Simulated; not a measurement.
Valence configurations of Rf IV (all share [Rn]). All-electron calculation, Dirac Kohn-Sham, PBE, spin-unpolarised, spherical densities, point nucleus; open shells fill j = l - 1/2 first. Program: a radial shooting solver on a logarithmic mesh with Libxc functionals. Energies are relative to 5f14 7s1; eigenvalues in eV.

valence	E (eV)	e(5f5/2)	e(5f7/2)	e(6d3/2)	e(7p1/2)	e(7s1/2)
5f14 7s1	0.000	-47.090	-44.089	-	-	-28.004
5f14 6d1	0.556	-44.872	-41.879	-26.203	-	-
5f14 7s0.5 7p0.5	3.118	-47.619	-44.617	-	-22.060	-28.311
5f14 7p1	6.250	-48.145	-45.142	-	-22.341	-
5f13.5 7s1.5	8.731	-50.950	-47.889	-	-	-29.034
5f13 6d2	17.988	-50.198	-47.092	-27.881	-	-
5f13 6d1 7s1	18.190	-52.503	-49.390	-29.406	-	-28.965
5f13 7s2	18.870	-54.886	-51.764	-	-	-30.050
5f13 7s1 7p1	25.563	-55.909	-52.785	-	-23.909	-30.626
5f12 6d1 7s2	41.516	-60.442	-57.208	-32.690	-	-30.923

NIST lists [Rn] 5f14 7s1 as the ground configuration; this level of theory agrees among the configurations tried. The energies are those of spherical spin-averaged densities, not of single terms.

Time and hardware: 10 timed runs behind this needed 0.17 to 0.2 s of wall time each (median 0.18 s), on one thread (processor not recorded).
